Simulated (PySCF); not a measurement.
The PySCF input:
```python
from pyscf import gto, scf, dft

mol = gto.M(
    atom='''
I    -0.000000   -0.000000   -1.331921
I     0.000000    0.000000    1.331921
''',
    basis='def2-svp',
    ecp={'I': 'def2-svp'},
    charge=0,
    spin=0,
    verbose=4,
)

mf = dft.RKS(mol)
mf.xc = 'pbe'
mf.kernel()
mf.analyze()
```

**Question.** Estimate the total energy that PBE/def2-SVP (PySCF) returns for this input.

**Answer.** -595.3876 Eh

**Question.** Give the HOMO-LUMO gap at the level PBE/def2-SVP.

**Answer.** 1.72 eV

**Question.** Predict the nuclear repulsion energy from PBE/def2-SVP.

**Answer.** 124.1574 Eh

**Question.** Estimate the number of basis functions that PBE/def2-SVP returns for this input.

**Answer.** 52
